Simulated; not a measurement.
The silver ion Ag+, 46 electrons, occupied as [Kr] 4d10.

Method: Dirac Kohn-Sham, PBE, spin-unpolarised, spherical densities, finite nucleus; Fermi nuclear charge, rms radius 4.5454 fm; computed with a radial shooting solver on a logarithmic mesh with Libxc functionals.

Energy parts (eV):
total: -144678.738
kinetic: 151403.701
electron-nucleus: -350493.928
Hartree: 58473.372
exchange-correlation: -4061.883

Orbitals (lengths in bohr, moments of r in powers of bohr; <r^-3> diverges for s and p1/2):
[
 {"orbital": "1s1/2", "occ.": "2", "eigenvalue (eV)": "-25322.50", "<1/r>": "49.44", "<r^-3>": "-"},
 {"orbital": "2s1/2", "occ.": "2", "eigenvalue (eV)": "-3734.308", "<1/r>": "11.39", "<r^-3>": "-"},
 {"orbital": "2p1/2", "occ.": "2", "eigenvalue (eV)": "-3470.869", "<1/r>": "11.37", "<r^-3>": "-"},
 {"orbital": "2p3/2", "occ.": "4", "eigenvalue (eV)": "-3295.540", "<1/r>": "10.68", "<r^-3>": "3495"},
 {"orbital": "3s1/2", "occ.": "2", "eigenvalue (eV)": "-691.2718", "<1/r>": "3.983", "<r^-3>": "-"},
 {"orbital": "3p1/2", "occ.": "2", "eigenvalue (eV)": "-586.4644", "<1/r>": "3.889", "<r^-3>": "-"},
 {"orbital": "3p3/2", "occ.": "4", "eigenvalue (eV)": "-555.5239", "<1/r>": "3.722", "<r^-3>": "627.2"},
 {"orbital": "3d3/2", "occ.": "4", "eigenvalue (eV)": "-369.9878", "<1/r>": "3.557", "<r^-3>": "96.34"},
 {"orbital": "3d5/2", "occ.": "6", "eigenvalue (eV)": "-363.7576", "<1/r>": "3.514", "<r^-3>": "90.69"},
 {"orbital": "4s1/2", "occ.": "2", "eigenvalue (eV)": "-103.2123", "<1/r>": "1.519", "<r^-3>": "-"},
 {"orbital": "4p1/2", "occ.": "2", "eigenvalue (eV)": "-70.2914", "<1/r>": "1.395", "<r^-3>": "-"},
 {"orbital": "4p3/2", "occ.": "4", "eigenvalue (eV)": "-65.2180", "<1/r>": "1.342", "<r^-3>": "102.7"},
 {"orbital": "4d3/2", "occ.": "4", "eigenvalue (eV)": "-15.9809", "<1/r>": "0.9897", "<r^-3>": "9.053"},
 {"orbital": "4d5/2", "occ.": "6", "eigenvalue (eV)": "-15.4146", "<1/r>": "0.9739", "<r^-3>": "8.376"},
 {"orbital": "5s1/2", "occ.": "0", "eigenvalue (eV)": "-11.2853", "<1/r>": "0.4509", "<r^-3>": "-"},
 {"orbital": "5p1/2", "occ.": "0", "eigenvalue (eV)": "-6.4760", "<1/r>": "0.3459", "<r^-3>": "-"},
 {"orbital": "5p3/2", "occ.": "0", "eigenvalue (eV)": "-6.2153", "<1/r>": "0.3343", "<r^-3>": "5.284"}
]

The highest occupied level is 4d5/2 at -15.415 eV. The density falls to 0.001 e/bohr^3 at r = 3.59 bohr. The electron density at the nucleus is 1.457e+05 e/bohr^3.

Run on one thread of a shared host, so times are rough (Arm Neoverse V2): 0.12 s of CPU time, 0.12 s wall, 14 iterations on 2314 mesh points.
